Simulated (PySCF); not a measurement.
# The second ionisation energy along the noble gases

All values are computed (PySCF 2.14, energy differences of UHF-based or UKS calculations, no spin-orbit coupling). Values in eV. The last column holds reference values (NIST; (s) semi-empirical, (t) theoretical, else measured). Unmarked ones compare directly (S terms, centres of terms, or small fine structure); those marked * lie between the lowest fine-structure levels and include a spin-orbit shift.

```tsv
element	configurations	UHF	LDA	PBE	r2SCAN	SCS-MP2 (valence)	MP2 (valence and next inner shell)	reference
Ne (aug-cc-pCVTZ-DK with one added diffuse shell each of s, p, d, f type, spin-free X2C)	[He] 2s2 2p5 → [He] 2s2 2p4	39.239	41.416	41.132	41.119	40.753	40.782	40.963 *
Ar (aug-cc-pCVTZ-DK with one added diffuse shell each of s, p, d, f type, spin-free X2C)	[Ne] 3s2 3p5 → [Ne] 3s2 3p4	26.352	27.810	27.589	27.658	27.362	27.396	27.630 *
Xe (aug-cc-pwCVTZ-DK3 with one added diffuse shell each of s, p, d, f type, spin-free X2C)	[Kr] 4d10 5s2 5p5 → [Kr] 4d10 5s2 5p4	20.066	21.388	21.065	21.106	20.829	21.022	20.975 (s) *
Rn (aug-cc-pwCVTZ-DK3 with one added diffuse shell each of s, d, f type, spin-free X2C)	[Xe] 4f14 5d10 6s2 6p5 → [Xe] 4f14 5d10 6s2 6p4	18.837	20.177	19.825	19.810	19.561	19.797	18.99 ± 0.06 (t) *
```

For Rn a determinant mixes LS terms or the coupling is close to jj, so these rows are model values.

"Valence" correlates the outer s and p shells and, in groups 3 to 12 and the f block, the outer d or f shell, open or full, or the next shell where the ion has no valence electron left; the wider scheme adds the next inner shell.
